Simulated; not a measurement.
C₁₀H₁₆, a cluster cut from cubic diamond. Charge 0, multiplicity 1. Geometry PBE-D4/def2-SVP, basis def2-TZVP.

```xyz
26

C     1.285   -0.269    0.813
C    -0.732   -1.335   -0.262
C     0.372    0.657   -1.348
C    -0.925    0.947    0.796
C     1.653    0.387   -0.533
C    -0.360   -0.676   -1.606
C     0.552   -1.600    0.550
C     0.360    0.676    1.606
C    -1.653   -0.387    0.533
C    -0.552    1.600   -0.550
H     2.210   -0.462    1.399
H    -1.259   -2.295   -0.450
H     0.639    1.129   -2.318
H    -1.590    1.628    1.369
H     2.337   -0.276   -1.106
H     2.201    1.338   -0.357
H     0.288   -1.359   -2.198
H    -1.276   -0.498   -2.210
H     1.216   -2.298   -0.004
H     0.299   -2.093    1.514
H     0.103    0.224    2.589
H     0.884    1.633    1.820
H    -1.945   -0.859    1.497
H    -2.592   -0.204   -0.033
H    -0.044    2.573   -0.375
H    -1.472    1.818   -1.136
```

```
run  HOMO (eV)  LUMO (eV)
  A      -7.77       0.73
  B     -10.90       3.28
  C      -7.62       0.42
  D      -6.74       0.57
  E      -6.51      -0.06
```

B3LYP takes the VWN-RPA correlation. Single mean-field runs in def2-TZVP are fitted with def2-universal-jkfit.

Task: The runs used B3LYP, HF, PBE, PBE0, r2SCAN. Estimate which is which.

Result: A PBE0 (25 % exact exchange); B HF (100 % exact exchange); C B3LYP (20 % exact exchange); D r2SCAN (0 % exact exchange); E PBE (0 % exact exchange). Exact exchange lowers occupied and raises empty levels; among semilocal functionals meta-GGAs tend to open the gap a little, and such runs are hard to tell apart. The gap grows from 6.46 eV (PBE) to 14.18 eV (HF).

Time and hardware: 5 timed runs behind this (inputs of 26 atoms) took 4.6 to 7 s of wall time each (median 5.5 s), on one NVIDIA H100 GPU, with 2 threads of AMD EPYC 7R13. For example: PBE-D4/def2-TZVP single point, 5.5 s. Launch command: `dft run in.yaml --threads 2 --pin off --events-out ev --progress --plain --max-ram 32768MiB --backend cuda --devices 0, --max-vram 18GiB`. The hosts and some GPUs were shared, and the program was a development build.
